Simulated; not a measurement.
A made-up structure of C2H3BS, singlet:

| atom | x (Å) | y (Å) | z (Å) |
| --- | --- | --- | --- |
| C1 | -1.5934 | -0.0332 | -0.9103 |
| C2 | -0.6991 | 0.0651 | -0.1049 |
| B3 | 0.4149 | 0.1887 | 0.9021 |
| S4 | 2.1107 | -0.1477 | 0.4979 |
| H5 | 3.1527 | 0.2947 | 1.2517 |
| H6 | 0.2112 | 0.5210 | 2.0286 |
| H7 | 1.9412 | -0.4751 | -0.7951 |

It is relaxed with PBE-D4/def2-SVP and then PBE0-D4/def2-TZVP. Atoms count as bonded within 1.22 times the sum of their covalent radii (H–H: 0.88 Å). The end point is not checked to be a true minimum.

Does its bonding change? (Judge from chemistry; the calculation decides.)

Computed: No: no bond forms or breaks.

Where it ends: The first stage lowers the energy by 1.62 eV in 14 steps. It ends as C₂H₃BS ([C][C][BH][SH2]):
```
7
angstrom
C -1.2935 -0.0707 -1.0905
C -0.6428 0.0861 -0.0176
B 0.2572 0.2334 1.0673
S 2.0313 -0.5714 0.5811
H 2.9219 0.3998 0.8715
H 0.2984 0.6239 2.1889
H 1.9657 -0.2876 -0.7309
```

Labels in which every atom is bracketed show which atoms are joined, not bond orders.

For scale, one of the runs: PBE0-D4/def2-TZVP relaxation, 148 basis functions, launched by `dft run in.yaml --threads 2 --pin off --events-out ev --progress --plain --max-ram 4352MiB`. Hardware: 2 CPU threads of an Arm Neoverse V2, shared host. Wall time about 25 s.
